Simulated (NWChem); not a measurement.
```
             SMILES   formula       geometry optimised at
-  ----------------  --------  --------------------------
A   CC(F)(F)[SiH2]F  C2H5F3Si               PBE0/def2-SVP
B     C1=CC(=O)OB1O   C3H3BO3  B3LYP/6-31G* (spherical d)
C     F[SiH2]CC(F)F  C2H5F3Si               PBE0/def2-SVP
D  C[Si@@H](F)C(F)F  C2H5F3Si               PBE0/def2-SVP
```

Rank by dipole moment, lowest first, as NWChem gives it at B3LYP/def2-TZVP. Flexible species stand in one conformer each, which need not be the lowest.

C (0.88 D), A (1.52 D), B (2.76 D), D (3.28 D)
